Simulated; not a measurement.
Problem. The mean radii <r> (bohr) of the occupied orbitals of an atom or ion are listed with their occupations. Calculated with a radial shooting solver on a logarithmic mesh with Libxc functionals: Dirac Kohn-Sham, BLYP, spin-unpolarised, spherical densities, finite nucleus; Fermi nuclear charge, rms radius of each element as measured or else 0.836 A^(1/3) + 0.57 fm.

orbital  occ.      <r>
1s1/2       2  0.01260
2s1/2       2  0.05203
2p1/2       2  0.04176
2p3/2       4  0.05270
3s1/2       2   0.1358
3p1/2       2   0.1271
3p3/2       4   0.1467
3d3/2       4   0.1260
3d5/2       6   0.1317
4s1/2       2   0.2937
4p1/2       2   0.2909
4p3/2       4   0.3288
4d3/2       4   0.3234
4d5/2       6   0.3344
4f5/2       6   0.3190
4f7/2       8   0.3243
5s1/2       2   0.6020
5p1/2       2   0.6219
5p3/2       4   0.7023
5d3/2       4   0.7744
5d5/2       6   0.8024
6s1/2       2    1.334
6p1/2       2    1.493
6p3/2       4    1.770
5f5/2       6    1.231
7s1/2       1    3.875
5f7/2       3    1.288
7p1/2       1    5.299

Name the element and its charge. Open shells, if any, fill j = l - 1/2 first.

Solution. Z = 97, berkelium, charge 0: Bk in [Rn] 5f9 7s1 7p1. The 1s radius gives Z: for a bare nucleus <r> = (2 gamma + 1)/(2Z) with gamma = sqrt(1 - (Z/c)^2), 0.01244 bohr for Z = 97, and screening makes it slightly larger (0.01260 here). The occupations add up to 97, and the charge is Z minus that.

The calculation behind this needed 0.21 s of wall time on one thread (processor not recorded).
